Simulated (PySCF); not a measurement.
Family: para-carborane with X on both carbons. Gas-phase values, no solvent. Each species was relaxed from one start; no search for lower structures was made at this level.

Level of theory: PBE-D3(BJ)/def2-SVP // PBE0-D3(BJ)/def2-SVP run with PySCF 2.14.0. All candidates: neutral, multiplicity 1. Excitations are Tamm–Dancoff values on a coarser integration grid. The basis has no diffuse functions, so Rydberg states are missing or too high.

```yaml
HOMO–LUMO gap: 5.29 eV
S1 excitation (TDA): 5.32 eV
LUMO: -0.77 eV
```

Q: Name which member has these values.
A. 1,12-H2-para-carborane
B. 1,12-(ethynyl)2-para-carborane
C. 1,12-(NH2)2-para-carborane
D. 1,12-(SH)2-para-carborane

A: C, 1,12-(NH2)2-para-carborane. The others give 1,12-H2-para-carborane: 6.88 eV, 6.99 eV, -0.97 eV; 1,12-(SH)2-para-carborane: 4.67 eV, 4.75 eV, -1.49 eV; 1,12-(ethynyl)2-para-carborane: 5.12 eV, 5.12 eV, -1.84 eV
